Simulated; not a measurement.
RuCp(CO)2(CN) (C₈H₅NO₂Ru), relaxed as a singlet with RKS r2SCAN-D4/def2-SVP, starting from the GFN2-xTB geometry. Force threshold 0.03 eV/Å.

In the def2 sets Ru takes a core potential; there is no spin–orbit coupling. The relaxation made no stability test and no search for a lower SCF solution.

Start:

Cartesian coordinates in Å:
```
Ru 0.229 -0.631 -0.044
C 0.012 1.245 1.145
C -1.255 0.963 0.572
C -1.116 0.966 -0.838
C 0.234 1.328 -1.142
C 0.925 1.501 0.075
H 0.190 1.476 2.188
H -2.185 0.859 1.116
H -1.934 0.946 -1.548
H 0.608 1.583 -2.125
H 1.922 1.908 0.186
C 1.697 -1.444 0.746
O 2.627 -1.899 1.234
C 0.314 -1.792 -1.488
O 0.365 -2.468 -2.409
C -0.933 -1.956 0.882
N -1.698 -2.587 1.452
```

| step | energy (eV) | largest force component (eV/Å) | SCF passes |
| --- | --- | --- | --- |
| 1 | -16529.0174 | 2.500 | 24 |
| 2 | -16529.2253 | 0.709 | 22 |
| 3 | -16529.2540 | 0.158 | 23 |
| 4 | -16529.2556 | 0.050 | 24 |
| 5 | -16529.2560 | 0.026 | 24 |

Force components are those of the run's own axes.

End:

| atom | x (Å) | y (Å) | z (Å) |
| --- | --- | --- | --- |
| Ru1 | 0.2195 | -0.6025 | -0.0415 |
| C2 | 0.0004 | 1.3143 | 1.1537 |
| C3 | -1.2692 | 1.0115 | 0.5777 |
| C4 | -1.1425 | 1.0313 | -0.8414 |
| C5 | 0.2239 | 1.3697 | -1.1537 |
| C6 | 0.9247 | 1.5443 | 0.0722 |
| H7 | 0.2217 | 1.3813 | 2.2182 |
| H8 | -2.1700 | 0.7473 | 1.1311 |
| H9 | -1.9409 | 0.8437 | -1.5585 |
| H10 | 0.6414 | 1.4865 | -2.1537 |
| H11 | 1.9751 | 1.8160 | 0.1765 |
| C12 | 1.7014 | -1.4043 | 0.7555 |
| O13 | 2.6317 | -1.8598 | 1.2573 |
| C14 | 0.3137 | -1.7529 | -1.5059 |
| O15 | 0.3628 | -2.4295 | -2.4356 |
| C16 | -0.9685 | -1.9047 | 0.8888 |
| N17 | -1.7250 | -2.5922 | 1.4593 |

By distances, no bond broke or formed. The bond that changes most is Ru1–C4, from 2.23 to 2.27 Å (atoms count from 1).

No frequencies were taken in this run, so the end may be a saddle point.

Hardware: 4 threads of Intel Xeon on a shared host. Wall time 27 s.
